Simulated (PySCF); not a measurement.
3-phenylpyridine (C₁₁H₉N), SMILES c1ccc(-c2cccnc2)cc1. Heavy atoms are numbered as in [cH:1]1[cH:2][cH:3][c:4](-[c:5]2[cH:6][cH:7][cH:8][n:9][cH:10]2)[cH:11][cH:12]1. Hydrogens are named by the atom that carries them.

Geometry optimised at PBE0-D3(BJ)/def2-SVP. One conformer was computed; it need not be the lowest.

All values below come from ωB97X/def2-SVP (PySCF).

ESP charges are fitted to the potential on shells at 1.4 to 2.0 van der Waals radii. Atomic charges (e), one atom of each kind:

```tsv
atom	IAO	Mulliken	meta-Löwdin	ESP fit	Löwdin
C1 (CH)	-0.14	-0.01	-0.10	-0.08	-0.03
C2 (CH)	-0.14	-0.01	-0.10	-0.20	-0.03
C3 (CH)	___	-0.04	-0.11	-0.06	-0.02
C4	0.00	0.05	0.00	0.02	-0.02
C5	___	-0.02	-0.02	-0.37	-0.04
C6 (CH)	___	0.01	-0.08	0.30	0.01
C7 (CH)	___	-0.04	-0.13	-0.62	-0.05
C8 (CH)	___	0.02	0.02	0.52	0.02
N9	-0.27	-0.11	-0.25	-0.70	-0.08
C10 (CH)	___	0.01	0.02	0.51	0.02
H on C1	___	0.02	0.10	0.12	0.03
H on C2	0.14	0.02	0.10	0.14	0.03
H on C3	0.14	0.00	0.10	0.10	0.03
H on C6	0.14	0.02	0.11	0.07	0.03
H on C7	0.15	0.02	0.11	0.21	0.04
H on C8	0.14	0.03	0.10	0.02	0.02
H on C10	___	0.02	0.10	0.02	0.02
```

### Question
What belongs in the gaps? (Estimate from the structure and the level; the computed values follow.)

### Answer

- C3 (CH), IAO: -0.14
- C5, IAO: -0.03
- C6 (CH), IAO: -0.11
- C7 (CH), IAO: -0.17
- C8 (CH), IAO: 0.00
- C10 (CH), IAO: 0.00
- H on C1, IAO: 0.14
- H on C10, IAO: 0.14

### Question
Give the Mayer and Wiberg (Löwdin basis) orders of the bonds. (An estimate is asked for; the answer gives what the named calculation found.)

### Answer

```json
[
 {"bond": "C1–C2", "Mayer": "1.40", "Wiberg": "1.46"},
 {"bond": "C2–C3", "Mayer": "1.41", "Wiberg": "1.47"},
 {"bond": "C3–C4", "Mayer": "1.39", "Wiberg": "1.40"},
 {"bond": "C4–C5", "Mayer": "0.96", "Wiberg": "1.04"},
 {"bond": "C5–C6", "Mayer": "1.42", "Wiberg": "1.41"},
 {"bond": "C6–C7", "Mayer": "1.43", "Wiberg": "1.47"},
 {"bond": "C7–C8", "Mayer": "1.39", "Wiberg": "1.46"},
 {"bond": "C8–N9", "Mayer": "1.53", "Wiberg": "1.60"},
 {"bond": "C5–C10", "Mayer": "1.37", "Wiberg": "1.40"},
 {"bond": "N9–C10", "Mayer": "1.56", "Wiberg": "1.63"},
 {"bond": "C4–C11", "Mayer": "1.40", "Wiberg": "1.40"},
 {"bond": "C1–C12", "Mayer": "1.40", "Wiberg": "1.46"},
 {"bond": "C11–C12", "Mayer": "1.41", "Wiberg": "1.47"}
]
```
